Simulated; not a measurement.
Reaction (hydrogenolysis of the Si–Cl bond): `Cl[SiH]1CO[SiH2]1` + H₂ → `C1O[SiH2][SiH2]1` + HCl

Computed with an electronic-structure code on PBE0-D4/def2-TZVP structures; ΔE is electronic, products minus reactants. CBS: MP2 limit from def2 TZ/QZ plus the TZ coupled-cluster correction, frozen cores. This one scheme is used for every species. DFT in def2-TZVPP. B3LYP here is the variant with VWN-RPA as its local correlation; programs differ in this.

`Cl[SiH]1CO[SiH2]1`:

Cartesian coordinates in Å:
```
Cl 1.878 -2.006 -0.855
Si 0.096 -1.021 -0.565
C -0.174 -0.320 1.199
O -0.426 1.065 0.876
Si -0.066 1.290 -0.744
H -0.979 -1.918 -1.060
H 0.707 -0.407 1.841
H -1.034 -0.729 1.737
H -1.179 1.964 -1.465
H 1.176 2.081 -0.964
```

H₂:

```xyz
2

H     0.335   -0.102    0.129
H    -0.335    0.102   -0.129
```

`C1O[SiH2][SiH2]1`:

Z-matrix (Å, degrees):
```
C
Si 1 1.927
O 1 1.445 2 101.1
H 1 1.094 2 114.2 3 -117.5
H 1 1.094 2 114.2 3 117.5
Si 2 2.323 1 71.7 3 0.0
H 2 1.488 1 115.1 3 116.0
H 2 1.488 1 115.1 3 -116.0
H 6 1.489 2 120.8 1 110.2
H 6 1.489 2 120.8 1 -110.3
```

HCl:

```xyz
2

Cl    0.637    0.024   -0.054
H    -0.637   -0.024    0.054
```

(1) Is it downhill or uphill in electronic energy at CCSD(T)/CBS, and by how much? (Estimate.)

(2) What do these levels give: PBE-D4, r2SCAN-D4, PBE0-D4, B3LYP-D4, ωB97M-V, B2PLYP, PBE, PBE0, MP2/def2-TZVPP, SCS-MP2/def2-TZVPP, SCS-MP2/def2-QZVPP, CCSD/CBS(def2)? (Estimate.)

Largest T1 diagnostic among the species: 0.013.

Results:

(1) The program gave: Uphill: ΔE = +0.79 eV.

(2) The calculation gave: PBE-D4 0.81, r2SCAN-D4 0.85, PBE0-D4 0.79, B3LYP-D4 0.80, ωB97M-V 0.80, B2PLYP 0.77, PBE 0.76, PBE0 0.74, MP2/def2-TZVPP 0.84, SCS-MP2/def2-TZVPP 0.78, SCS-MP2/def2-QZVPP 0.82, CCSD/CBS(def2) 0.76 eV.

The D4 term adds +0.08 eV with B3LYP and +0.05 eV with PBE0; it sums over pairs of atoms, weighted by their polarisabilities, and B3LYP, whose exchange is more repulsive, gets the larger term. In def2-TZVPP, CCSD(T) changes the Hartree–Fock value by +0.08 eV (the triples alone add +0.04 eV) and MP2 changes it by +0.19 eV.

Wall-clock times of runs on species here (2 to 10 atoms): CCSD(T)/def2-QZVPP single point (2 runs), 0.15 to 0.95 s each on 2 threads; PBE0-D4/def2-TZVP vibrational analysis (3 runs), 0.15 s to 3.1 min each on 2 threads; PBE0-D4/def2-TZVPP single point (4 runs), 0.05 to 7 s each on 2 to 4 threads; r2SCAN-D4/def2-TZVPP single point (4 runs), 0.2 to 9 s each on 2 to 4 threads; PBE0-D4/def2-TZVP relaxation (4 runs), 0.15 to 46 s each on 2 to 4 threads; CCSD(T)/def2-TZVPP single point (4 runs), 0.1 s to 2.6 min each on 2 to 4 threads. The processor was Arm Neoverse V1 (where recorded). Some hosts were shared with other jobs. The program was a development build.
